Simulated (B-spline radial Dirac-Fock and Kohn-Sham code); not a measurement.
Conversion-electron coefficients: Mc, 50 keV

Z = 115 (moscovium), transition energy 50 keV. Calculated with a radial finite-basis atomic code, using a Dirac-Hartree-Slater potential of the neutral atom with a Latter tail (no hole, which puts coefficients of high multipoles low close above an edge), finite nucleus with surface currents. The K shell is not open to conversion at this energy. Subshells that would emit electrons below 1 keV are left out.

```
subshell  electron energy (keV)        E1        E5        M1       M2      M3
      L1                   7.33     0.139      2130       271     6980   58100
      L2                   8.22     0.373    778000      55.4      376    1590
      L3                  20.98     0.363  1.77e+06     0.455     3060  446000
      M1                  38.45    0.0431     98600      68.1     2260   38900
      M2                  38.93    0.0726  6.03e+06      15.8      189    2510
      M3                  42.03    0.0789  1.82e+06     0.132     1010  172000
      M4                  42.83    0.0223  1.92e+07    0.0183     25.1    2360
      M5                  43.34    0.0236  1.46e+07   0.00781    0.401    4110
      N1                  46.63    0.0134     65900      20.2      711   14000
      N2                  46.88    0.0205  2.98e+06      4.72     63.5    1000
      N3                  47.78    0.0225    725000    0.0397      314   55900
      N4                  48.17   0.00685  8.20e+06   0.00620     9.25     920
      N5                  48.31   0.00729  6.09e+06   0.00262    0.143    1540
      N6                  48.82  0.000406    242000  0.000130  0.00520    7.64
      N7                  48.86  0.000460    351000  9.63e-05  0.00189   0.125
   total                             1.21  6.95e+07       446    15400  826000
```

Q: For a pure E1 transition, what fraction of decays emits a photon?

A: 1/(1 + α) = 0.452 with the total α = 1.21; the total includes the outer subshells that are not listed.
